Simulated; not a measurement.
Consider the substitution at a C–Al bond: `C=[C](Cl)[AlH][CH3]` + CH₃OH → `C=C(Cl)OC` + `[CH3][AlH2]`.

Gas-phase electronic energies from the program, PBE0-D4/def2-TZVP geometries. CCSD(T)/CBS is the MP2 limit (def2-TZVPP, def2-QZVPP) plus CCSD(T) − MP2 in def2-TZVPP, frozen cores. This one scheme is used for every species. Each species was taken in one conformer, which may not be the lowest.

| species | SCS-MP2/def2-QZVPP energy (Eh) |
| --- | --- |
| `C=[C](Cl)[AlH][CH3]` | -819.41444 |
| CH₃OH | -115.56242 |
| `C=C(Cl)OC` | -651.93194 |
| `[CH3][AlH2]` | -283.01818 |

Problem. Work out ΔE.

Solution. ΔE = (-651.93194) + (-283.01818) − (-819.41444) − (-115.56242) = 0.02674 Eh = +0.73 eV. CCSD(T)/CBS gives +0.74 eV.

Largest T1 diagnostic among the species: 0.011.

From PBE to PBE0 (25 % exact exchange), in def2-TZVPP and without D4, ΔE moves by +0.04 eV.

Wall-clock times of runs on species here: CCSD(T)/def2-QZVPP single point (2 runs), 87 s to 6.2 min each. They ran on 2 threads (processor not recorded). Development build of the program.
